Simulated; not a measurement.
# A set of related gas-phase steps

Each structure stands at its B3LYP-D3(BJ)/def2-TZVP stationary point, reached from a drawn start (curvature not checked).

(1), SO2 (SMILES O=[S+][O-]) (charge 0, multiplicity 1):
```xyz
3

S      0.0000     0.0000     0.4878
O      0.0000     1.2386    -0.2438
O      0.0000    -1.2386    -0.2438
```

(2): O atom, charge 0, multiplicity 3.

(3): S atom, charge 0, multiplicity 3.

(4), O3S (SMILES O=S(=O)=O) (charge 0, multiplicity 1):
```json
[
 {"atom": "S", "x (Å)": "0.0000", "y (Å)": "0.0000", "z (Å)": "0.0000"},
 {"atom": "O", "x (Å)": "1.4266", "y (Å)": "0.0000", "z (Å)": "0.0000"},
 {"atom": "O", "x (Å)": "-0.7133", "y (Å)": "1.2355", "z (Å)": "0.0000"},
 {"atom": "O", "x (Å)": "-0.7133", "y (Å)": "-1.2355", "z (Å)": "0.0000"}
]
```

(5), H2O4S (SMILES O=S(=O)(O)O) (charge 0, multiplicity 1):
```csv
atom,x (Å),y (Å),z (Å)
O,-0.7371,1.0904,0.3081
S,-0.2503,-0.3882,-0.0363
O,-0.7453,-0.7450,-1.3201
O,-0.4758,-1.1491,1.1429
O,1.3201,-0.1861,-0.2234
H,-0.8611,1.5849,-0.5171
H,1.7495,-0.2070,0.6460
```

(6): H atom, charge 0, multiplicity 2.

| step | quantity | PBE/def2-TZVPP (kcal/mol) | r2SCAN/def2-TZVPP (kcal/mol) | PBE0/def2-TZVPP (kcal/mol) | wB97M-V/def2-TZVPP (kcal/mol) | CCSD(T)/cc-pV(Q+d)Z (kcal/mol) |
|---|---|---|---|---|---|---|
| (1) → 2 (2) + (3) | reaction energy | 278.37 | 260.03 | 251.10 | 256.69 | 251.34 |
| (4) → 3 (2) + (3) | reaction energy | 373.91 | 351.46 | 338.45 | 341.81 | 334.63 |
| (5) → 2 (6) + 4 (2) + (3) | reaction energy | 626.40 | 604.56 | 590.55 | 599.81 | 588.63 |

Right side less left side. No zero-point or thermal terms; singlets are restricted closed shells; open shells are unrestricted; no spin–orbit coupling. One arrangement of each flexible species, with no search for the lowest.

Frozen-core correlation throughout.

Programs: an electronic-structure code (Gaussian basis) for Hartree–Fock, density functionals and correlated methods. All values are computed, each at the level named.

At CCSD(T)/cc-pV(Q+d)Z the steps run from 251.34 ((1) → 2 (2) + (3)) to 588.63 kcal/mol ((5) → 2 (6) + 4 (2) + (3)); 0 of 3 are downhill as written. PBE/def2-TZVPP, r2SCAN/def2-TZVPP, PBE0/def2-TZVPP, wB97M-V/def2-TZVPP give the same order. Counted from CCSD(T)/cc-pV(Q+d)Z, which is the highest level that all steps share and no exact value, the absolute differences over these 3 steps have mean and median 34.69 and 37.77 (PBE/def2-TZVPP), 13.82 and 15.93 (r2SCAN/def2-TZVPP), 1.99 and 1.92 (PBE0/def2-TZVPP), 7.91 and 7.18 (wB97M-V/def2-TZVPP) kcal/mol; PBE0/def2-TZVPP lies nearest by the mean. All three steps are full atomizations, for which CCSD(T) in a finite basis without extrapolation gives too small energies. That shortfall can be as large as the differences of PBE0 and wB97M-V, so their order here need not hold at the basis-set limit. PBE/def2-TZVPP is furthest off for (4) → 3 (2) + (3), by 39.27 kcal/mol.

The steps were written down ahead of the runs, not picked by their results: 3 of 3 stand here.

The program is a quantum-chemistry and plane-wave code.
